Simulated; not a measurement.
One start relaxed at several levels (unnamed code in def2-TZVP; the program runs unrestricted): VH2, multiplicity 6.

```xyz
3

V     -0.0409     0.0275    -0.3564
H      1.7917    -0.0455     0.2174
H     -1.7508     0.0180     0.1390
```
Charge 0, spin multiplicity 6.

Bonds are judged by distance (1.2 times the sum of covalent radii, 1.32 for bridging hydrogen, 1.5 where pieces are held stiffly; atoms across a flat four-ring of two O, N, S or halogen bridges, and doubly bridged s-block atoms, are not joined).

The multiplicity alone is fixed; the levels may sit in different spatial states. CCSD(T) was run as well and is left out as doubtful (T1 = 0.076).

```
level         first stationary point  lowering from it (kcal/mol)     final structure  point group  V–H bonds (Å)  lowest mode (cm⁻¹)  rough cost (core-s, shared machine)
------------  ----------------------  ---------------------------  ------------------  -----------  -------------  ------------------  -----------------------------------
PBE                          minimum                          0.0  same bonds, linear          D∞h          1.780                 609                                  100
r2SCAN                       minimum                          0.0  same bonds, linear          D∞h          1.776                 624                                  300
B3LYP (VWN5)                 minimum                          0.0  same bonds, linear          D∞h          1.795                 582                                  100
PBE0                         minimum                          0.0  same bonds, linear          D∞h              ?                   ?                                  100
```

### Question
Estimate the withheld PBE0 entries.

### Answer

- PBE0, V–H bonds (Å): 1.779
- PBE0, lowest mode (cm⁻¹): 603

At the end point <S²> = 8.75.
PBE: At this level the state lies 44.0 kcal/mol above the end found at multiplicity 4.
r2SCAN: At this level the state lies 46.2 kcal/mol above the end found at multiplicity 4.
B3LYP (VWN5): At this level the state lies 47.9 kcal/mol above the end found at multiplicity 4.
PBE0: At this level the state lies 47.3 kcal/mol above the end found at multiplicity 4.
